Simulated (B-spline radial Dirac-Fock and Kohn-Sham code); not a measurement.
# Scattering functions of Db¹⁰⁰⁺

System: dubnium as Db¹⁰⁰⁺, configuration [He] 2s2 2p1 (predicted ground configuration).

Model: Dirac-Fock densities. Program: an atomic code on a B-spline grid. f₀ is the Fourier transform of the spherical electron density, S the Waller-Hartree incoherent function, and s = sin θ/λ. The electron scattering factor follows from the Mott-Bethe formula f_e = 0.023934 Å⁻¹·(Z − f₀)/s².

| s (Å⁻¹) | f₀ | S | f_e (Å) |
| --- | --- | --- | --- |
| 0 | 5.000 | 0.000 | – |
| 0.06 | 5.000 | 0.000 | 664.835 |
| 0.08 | 5.000 | 0.001 | 373.970 |
| 0.1 | 4.999 | 0.001 | 239.341 |
| 0.12 | 4.999 | 0.001 | 166.210 |
| 0.15 | 4.999 | 0.002 | 106.375 |
| 0.18 | 4.998 | 0.003 | 73.872 |
| 0.23 | 4.997 | 0.005 | 45.245 |
| 0.29 | 4.995 | 0.008 | 28.460 |
| 0.36 | 4.993 | 0.012 | 18.469 |
| 0.45 | 4.989 | 0.018 | 11.821 |
| 0.56 | 4.983 | 0.028 | 7.633 |
| 0.69 | 4.974 | 0.043 | 5.028 |
| 0.87 | 4.959 | 0.068 | 3.163 |
| 1.08 | 4.938 | 0.103 | 2.053 |
| 1.35 | 4.903 | 0.160 | 1.315 |
| 1.68 | 4.851 | 0.244 | 0.849 |
| 2.09 | 4.773 | 0.369 | 0.549 |
| 2.61 | 4.654 | 0.555 | 0.353 |
| 3.25 | 4.481 | 0.816 | 0.228 |
| 4.06 | 4.231 | 1.173 | 0.146 |
| 5.06 | 3.893 | 1.619 | 0.095 |
| 6.31 | 3.460 | 2.127 | 0.061 |

f₀ starts at the number of electrons, 5. The sum of ⟨r²⟩ over the electrons is 0.007336 bohr². For an ion f_e diverges as s goes to zero, because of the net charge.

Values without a named source are computed, but for edge energies of neutral atoms, which are taken from tables.
